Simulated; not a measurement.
H4Sn, triplet, at the geometry of the source list (a higher spin typed on purpose: for a closed-shell molecule this is an excited state) (all electrons, no relativity). Base run: B3LYP/3-21G.

The input:
Input:
```yaml
crystal:
  periodic: [false, false, false]
  atoms:
    - {symbol: Sn, position_ang: [-0.00040000, -0.00240000, 0.00050000]}
    - {symbol: H, position_ang: [-1.07600000, 1.12680000, -0.50160000]}
    - {symbol: H, position_ang: [0.24570000, -1.08960000, -1.19940000]}
    - {symbol: H, position_ang: [-0.58840000, -0.76120000, 1.32790000]}
    - {symbol: H, position_ang: [1.41910000, 0.72650000, 0.37260000]}
basis:
  gaussian:
    orbitals: 3-21G.json
hamiltonian:
  xc: b3lyp
magnetization: {spin_polarized: true, initial_magnetization: 2}
```
The basis file holds 3-21G in the JSON format of the Basis Set Exchange.

Each row names what was changed in the base input (with any setting that the change needs).

```tsv
change	ΔE vs base (kcal/mol)	<S^2>
base	0.000	2.001
charge = 0; multiplicity = 5; reference = restricted open-shell	184.6	6.000
charge = 0; multiplicity = 5	184.1	6.002
charge = 0; multiplicity = 1	-193.2	0.000
charge = 2; multiplicity = 3; reference = restricted open-shell	504.7	2.000
charge = 1; multiplicity = 2	76.2	0.759
charge = 0; multiplicity = 7	363.8	12.012
charge = 1; multiplicity = 4	271.5	3.752
charge = -1; multiplicity = 2	-116.7	0.750
reference = restricted open-shell	-0.059	2.000
charge = 2; multiplicity = 3	501.9	2.020
charge = -1; multiplicity = 2; reference = restricted open-shell	-116.7	0.750
```

All states are at the same geometry, so the differences are vertical. Another spin state of an ion may lie lower. Anions depend strongly on diffuse functions, and one that lies above the neutral species isn't bound at this level. A row whose <S^2> is well above S(S+1) is a mixture of spin states.
